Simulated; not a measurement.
Gas-phase electronic energies from the program, PBE0-D4/def2-TZVP geometries. CBS: MP2 limit from def2 TZ/QZ plus the TZ coupled-cluster correction, frozen cores. This one scheme is used for every species. Functionals use def2-TZVPP. One conformer a species, not always the lowest.

Reaction (redistribution): `N[Si](N)(F)F` + `CNB(C)Cl` → `CN[Si](N)(F)F` + `CB(N)Cl`

`N[Si](N)(F)F`:

Z-matrix (Å, degrees):
```
Si
N 1 1.684
F 1 1.591 2 116.6
N 1 1.684 2 110.3 3 119.5
F 1 1.591 2 104.9 3 -114.2
H 2 1.005 1 121.6 3 -69.2
H 2 1.006 1 121.5 3 85.8
H 4 1.005 1 121.6 2 50.3
H 4 1.006 1 121.5 2 -154.7
```

`CNB(C)Cl`:

```xyz
12

C     0.815    1.771   -0.333
N     0.217    0.609    0.280
B    -0.201   -0.580   -0.303
C    -0.836   -1.751    0.520
Cl   -0.009   -0.791   -2.068
H     0.201    2.663   -0.177
H     1.812    1.965    0.072
H     0.909    1.605   -1.405
H     0.091    0.688    1.277
H    -0.916   -1.531    1.588
H    -0.245   -2.664    0.405
H    -1.836   -1.985    0.145
```

`CN[Si](N)(F)F`:

```xyz
12

C    -1.889    0.398    0.177
N    -0.464    0.423    0.436
Si    0.694   -0.614   -0.208
N     2.212    0.116   -0.162
F     0.148   -1.031   -1.644
F     0.891   -2.010    0.532
H    -2.283    1.410    0.051
H    -2.455   -0.093    0.977
H    -2.082   -0.145   -0.748
H    -0.201    0.958    1.248
H     3.051   -0.433   -0.091
H     2.377    1.021   -0.569
```

`CB(N)Cl`:

```xyz
9

C     0.522    0.363   -1.014
B     0.195   -0.015    0.467
N    -1.030   -0.517    0.888
Cl    1.454    0.202    1.716
H     0.811    1.415   -1.084
H    -0.314    0.192   -1.697
H     1.380   -0.213   -1.374
H    -1.224   -0.755    1.845
H    -1.794   -0.671    0.254
```

```csv
species,PBE0-D4 energy (Eh)
`N[Si](N)(F)F`,-601.03154
`CNB(C)Cl`,-620.06014
`CN[Si](N)(F)F`,-640.29804
`CB(N)Cl`,-580.79052
```

**Question.** Work out ΔE.

**Answer.** ΔE = (-640.29804) + (-580.79052) − (-601.03154) − (-620.06014) = 0.00312 Eh = +8.2 kJ/mol. CCSD(T)/CBS gives +10.0 kJ/mol.

Largest T1 diagnostic among the species: 0.011.

In def2-TZVPP, CCSD(T) changes the Hartree–Fock value by +4.7 kJ/mol (the triples alone add +0.9 kJ/mol) and MP2 changes it by +5.9 kJ/mol.

Wall-clock times of runs on species here (9 to 12 atoms): PBE0-D4/def2-TZVPP single point (4 runs), 2.4 to 12 s each on 2 to 4 threads; PBE0-D4/def2-TZVP relaxation (4 runs), 18 s to 1.8 min each on 2 to 4 threads; PBE0-D4/def2-TZVP vibrational analysis (3 runs), 91 s to 6.4 min each on 2 to 4 threads; CCSD(T)/def2-TZVPP single point (4 runs), 10 s to 7.1 min each on 2 to 4 threads, plus one NVIDIA H100 GPU for one of the runs. They ran on various AMD EPYC and Arm Neoverse processors. The hosts and some GPUs were shared, so the times are rough. The program was a development build.
